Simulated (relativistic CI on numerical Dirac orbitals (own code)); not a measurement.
# Inner-shell lines of Re⁵⁰⁺

Method of calculation: Dirac-Coulomb-Breit CI, KLI orbitals optimised for each configuration, QED by a radiative potential, unscaled Slater integrals (own radial code, finite nucleus).

Configurations in the expansion (outside the closed core 2s2 2p6 3s2 3p6): 1s2.3d7, 1s.3d7.4p. Levels of other configurations are missing.

The table holds the strongest lines. The upper levels have an inner-shell vacancy. Auger decay, open to those above the ionisation limit, is not computed, and radiative decays to configurations outside the model are missing too. Absolute energies can be off by a few tenths of a per cent, so close lines can change order. LS names give the leading component, which can be well under half, for lower levels too. Brackets number the levels in order of energy.

```
 E (eV)                     Upper                Lower   A (s⁻¹)  gA (s⁻¹)
71924.5   1s.3d7.4p 4G°_11/2 [21]   1s2.3d7 4F_9/2 [1]  7.49e+14  8.99e+15
71927.6   1s.3d7.4p 2I°_13/2 [45]  1s2.3d7 2H_11/2 [9]  7.77e+14  1.09e+16
71928.4   1s.3d7.4p 4G°_11/2 [36]   1s2.3d7 4F_9/2 [5]  7.42e+14  8.90e+15
71928.7    1s.3d7.4p 2G°_9/2 [55]  1s2.3d7 2F_7/2 [10]  7.51e+14  7.51e+15
71929.1    1s.3d7.4p 4G°_9/2 [32]   1s2.3d7 4F_7/2 [4]  7.06e+14  7.06e+15
71932.4   1s.3d7.4p 2I°_11/2 [96]  1s2.3d7 2H_9/2 [15]  7.75e+14  9.30e+15
71934.8    1s.3d7.4p 2G°_9/2 [54]  1s2.3d7 2H_11/2 [9]  7.67e+14  7.67e+15
72053.2   1s.3d7.4p 4G°_11/2 [70]   1s2.3d7 4F_9/2 [1]  1.56e+15  1.87e+16
72054.2    1s.3d7.4p 2D°_5/2 [79]   1s2.3d7 2P_3/2 [2]  1.43e+15  8.57e+15
72054.4    1s.3d7.4p 2F°_7/2 [86]   1s2.3d7 2D_5/2 [3]  1.63e+15  1.30e+16
72054.7    1s.3d7.4p 4F°_9/2 [72]   1s2.3d7 4F_9/2 [1]  1.55e+15  1.55e+16
72055.9   1s.3d7.4p 2G°_9/2 [145]  1s2.3d7 2H_11/2 [9]  7.19e+14  7.19e+15
72056.1    1s.3d7.4p 2D°_5/2 [87]   1s2.3d7 2D_5/2 [3]  1.34e+15  8.06e+15
72057.0    1s.3d7.4p 2F°_7/2 [74]   1s2.3d7 4F_9/2 [1]  1.14e+15  9.12e+15
72057.6  1s.3d7.4p 2I°_13/2 [147]  1s2.3d7 2H_11/2 [9]  1.60e+15  2.25e+16
72057.9   1s.3d7.4p 4G°_9/2 [118]   1s2.3d7 4F_7/2 [4]  1.43e+15  1.43e+16
72058.1   1s.3d7.4p 4F°_7/2 [119]   1s2.3d7 4F_7/2 [4]  1.37e+15  1.10e+16
72058.1  1s.3d7.4p 4G°_11/2 [127]   1s2.3d7 4F_9/2 [5]  1.56e+15  1.87e+16
72058.2   1s.3d7.4p 4D°_7/2 [144]   1s2.3d7 4P_5/2 [7]  1.07e+15  8.54e+15
72059.7   1s.3d7.4p 2G°_9/2 [132]   1s2.3d7 4F_9/2 [5]  1.29e+15  1.29e+16
72060.3   1s.3d7.4p 2F°_5/2 [181]  1s2.3d7 2D_3/2 [12]  1.58e+15  9.50e+15
72060.3   1s.3d7.4p 4D°_5/2 [121]   1s2.3d7 4F_7/2 [4]  1.23e+15  7.36e+15
72060.6   1s.3d7.4p 2G°_7/2 [170]  1s2.3d7 2F_5/2 [11]  1.31e+15  1.05e+16
72060.8   1s.3d7.4p 2G°_9/2 [164]  1s2.3d7 2F_7/2 [10]  1.08e+15  1.08e+16
72060.9   1s.3d7.4p 2G°_9/2 [210]  1s2.3d7 2F_7/2 [17]  6.91e+14  6.91e+15
72061.6   1s.3d7.4p 4P°_5/2 [151]   1s2.3d7 4P_5/2 [7]  1.34e+15  8.03e+15
72061.6   1s.3d7.4p 4F°_5/2 [186]  1s2.3d7 4F_5/2 [13]  1.15e+15  6.91e+15
72062.7  1s.3d7.4p 2H°_11/2 [157]  1s2.3d7 2H_11/2 [9]  9.41e+14  1.13e+16
72063.3   1s.3d7.4p 2G°_7/2 [207]  1s2.3d7 2H_9/2 [15]  1.06e+15  8.51e+15
72063.5  1s.3d7.4p 2I°_11/2 [208]  1s2.3d7 2H_9/2 [15]  1.40e+15  1.67e+16
72064.2   1s.3d7.4p 4G°_7/2 [193]  1s2.3d7 4F_5/2 [13]  9.00e+14  7.20e+15
72064.5   1s.3d7.4p 2G°_7/2 [215]  1s2.3d7 2F_7/2 [17]  1.41e+15  1.13e+16
72065.5   1s.3d7.4p 2H°_9/2 [217]  1s2.3d7 2F_7/2 [17]  8.14e+14  8.14e+15
72068.1   1s.3d7.4p 2D°_5/2 [225]  1s2.3d7 2D_5/2 [18]  1.39e+15  8.34e+15
72069.7   1s.3d7.4p 2F°_5/2 [232]  1s2.3d7 2D_3/2 [19]  1.48e+15  8.91e+15
```

Run time: the calculation behind this took 0.26 s (wall time) on one thread (processor not recorded).
